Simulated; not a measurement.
Reaction (redistribution): `[SiH3][O][SnH3]` + `O=C=[N][AlH][F]` → `O=C=[N][SnH3]` + `[F][AlH][O][SiH3]`

Gas-phase electronic energies from the program, PBE0-D4/def2-TZVP geometries. CCSD(T)/CBS is the MP2 limit (def2-TZVPP, def2-QZVPP) plus CCSD(T) − MP2 in def2-TZVPP, frozen cores. This one scheme is used for every species. Functionals use def2-TZVPP. HSE06 is defined as in plane-wave codes. def2 core potentials past Kr. For Sn outer-core shells are correlated without core-valence functions, which leaves a few kJ/mol of doubt a bond. One conformer a species, not always the lowest.

```json
{"level": "revPBE-D4", "ΔE (kJ/mol)": "-25.5"}
{"level": "HSE06", "ΔE (kJ/mol)": "-29.7"}
```

(1) What does CCSD(T)/CBS give? (Best estimate.)

Largest T1 diagnostic among the species: 0.016.

Answers

(1) Computed: -30.7 kJ/mol. The listed levels differ from it by 5.2, 1.0 kJ/mol.

At CCSD(T), def2-SVP lies +3.5 kJ/mol from the extrapolated value and def2-TZVPP −3.2 kJ/mol. Leaving LDA and LC-ωPBE aside and taking each functional with its dispersion term where it has one, the values, not all of them listed here, spread over 8.4 kJ/mol, from PBE-QIDH to B97M-V. From BLYP to BHLYP (50 % exact exchange), in def2-TZVPP and without D4, ΔE moves by −4.2 kJ/mol.

CCSD(T)/CBS has its own doubt, a few kJ/mol and more with outer-core shells, so smaller differences from it don't rank the levels.

Wall-clock times of runs on species here (6 to 9 atoms): revPBE-D4/def2-TZVPP single point (4 runs), 1 to 2.8 s each; CCSD(T)/def2-SVP single point (4 runs), 2 to 3.3 s each; MP2/def2-QZVPP single point (2 runs), 7 to 16 s each; PBE0-D4/def2-TZVP vibrational analysis (4 runs), 49 s to 1.7 min each. They ran on 2 to 4 threads of AMD EPYC 7R13 or Arm Neoverse V2 (where recorded). Some hosts were shared, and the program was a development build.
